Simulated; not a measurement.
Rg, configuration [Rn] 5f14 6d10 7s1 (a chosen configuration; the ground configuration is not known).

All-electron calculation, Dirac Kohn-Sham, PBEsol, spin-unpolarised, spherical densities, finite nucleus; Fermi nuclear charge, rms radius 6.05 fm (estimated from 0.836 A^(1/3) + 0.57 fm). Program: a radial shooting solver on a logarithmic mesh with Libxc functionals.

Energy parts (hartree):
total: -46186.9520
kinetic: 65230.0907
electron-nucleus: -127285.3015
Hartree: 16548.0932
exchange-correlation: -679.8344

Orbitals (lengths in bohr, moments of r in powers of bohr; <r^-3> diverges for s and p1/2; r(max) is where P^2 peaks):
orbital,occ.,eigenvalue (hartree),r(max),<r^-3>,<r^4>,<r>
1s1/2,2,-6859.452,0.005414,-,6.632e-08,0.01000
2s1/2,2,-1387.056,0.03527,-,8.000e-06,0.04100
2p1/2,2,-1351.871,0.02312,-,4.177e-06,0.03187
2p3/2,4,-973.5939,0.03495,71540,0.00001222,0.04508
3s1/2,2,-370.3034,0.1014,-,0.0002881,0.1085
3p1/2,2,-352.8625,0.09225,-,0.0002321,0.1004
3p3/2,4,-261.6406,0.1152,19360,0.0005029,0.1239
3d3/2,4,-233.9865,0.08712,3506,0.0003030,0.1056
3d5/2,6,-218.2067,0.09276,2351,0.0003689,0.1121
4s1/2,2,-104.8901,0.2247,-,0.005427,0.2330
4p1/2,2,-96.33535,0.2188,-,0.005224,0.2285
4p3/2,4,-70.45641,0.2609,5647,0.01017,0.2716
4d3/2,4,-57.05736,0.2469,999.2,0.009661,0.2631
4d5/2,6,-52.83436,0.2578,645.9,0.01135,0.2746
4f5/2,6,-35.23311,0.2110,175.2,0.009370,0.2540
4f7/2,8,-33.99587,0.2156,158.9,0.01010,0.2594
5s1/2,2,-26.71264,0.4482,-,0.07943,0.4621
5p1/2,2,-22.90214,0.4524,-,0.08689,0.4698
5p3/2,4,-15.54805,0.5320,1596,0.1688,0.5552
5d3/2,4,-9.97793,0.5508,253.9,0.2266,0.5888
5d5/2,6,-8.93117,0.5735,160.5,0.2693,0.6147
6s1/2,2,-4.58786,0.8943,-,1.451,0.9543
6p1/2,2,-3.24149,0.9408,-,1.979,1.022
5f5/2,6,-2.40647,0.6213,31.45,0.6327,0.7234
5f7/2,8,-2.19232,0.6341,27.95,0.7031,0.7413
6p3/2,4,-1.77102,1.139,294.4,4.800,1.266
7s1/2,1,-0.30999,2.160,-,90.75,2.569
6d3/2,4,-0.30166,1.396,26.08,24.70,1.760
6d5/2,6,-0.20121,1.492,14.54,40.03,1.941
7p1/2,0,-0.08632,2.686,-,406.9,3.517

The highest occupied level is 6d5/2 at -5.475 eV. Summed over all electrons, <r^2> = 78.67 bohr^2, which gives a Langevin (diamagnetic) susceptibility term of -62.3 x 10^-6 cm^3/mol. The density falls to 0.001 e/bohr^3 at r = 4.36 bohr.

Run time: the calculation behind this took 0.23 s of wall time on one thread (processor not recorded).
